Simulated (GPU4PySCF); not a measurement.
C7H18O3Si, SMILES O(CC)[Si](OCC)(OCC)C.

Geometry: r2SCAN-D4/def2-TZVP. The isomer is the one that the SMILES or the coordinates give; other isomers of the formula were not compared. Other conformers were not sampled.

Method: SMD-ωB97X/6-31G* in GPU4PySCF.

Solvation free energies are E(SMD) − E(gas) at the gas-phase geometry, for 1 M in both phases. In vacuum the dipole moment is 1.26 D.

### Question
Estimate the solvation free energies in water, chloroform, 1-octanol, diethylether. (Estimate from the structure and the level; the computed values follow.)

### Answer

```tsv
solvent	ΔG(solv) (kcal/mol)	its non-electrostatic (CDS) part	dipole (D)
water	-2.9	6.1	1.83
chloroform	-6.8	-2.8	1.54
1-octanol	-6.8	0.2	1.69
diethylether	-6.6	-3.5	1.50
```
